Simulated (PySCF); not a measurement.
Electron correlation in Ti (titanium, neutral)

[Ar] 3d4, high-spin 5D determinant (an excited configuration). Calculation: PySCF 2.14, in jorge-TZP-DKH; the spin-free X2C one-electron Hamiltonian (Gaussian nucleus). Frozen: [Ne]; 12 electrons correlated.

```csv
level,correlation energy (mhartree)
CCSD,-350.18
(T),-10.65
CCSD(T),-360.83
```

Diagnostics: T1 = 0.0073, D1 = 0.0201, largest double amplitude 0.052.

Question: Is a single reference adequate?

Answer: Yes: T1 lies below 0.03 and no double amplitude reaches 0.07.

This basis was not built for core-valence correlation, so the inner-shell part is incomplete.
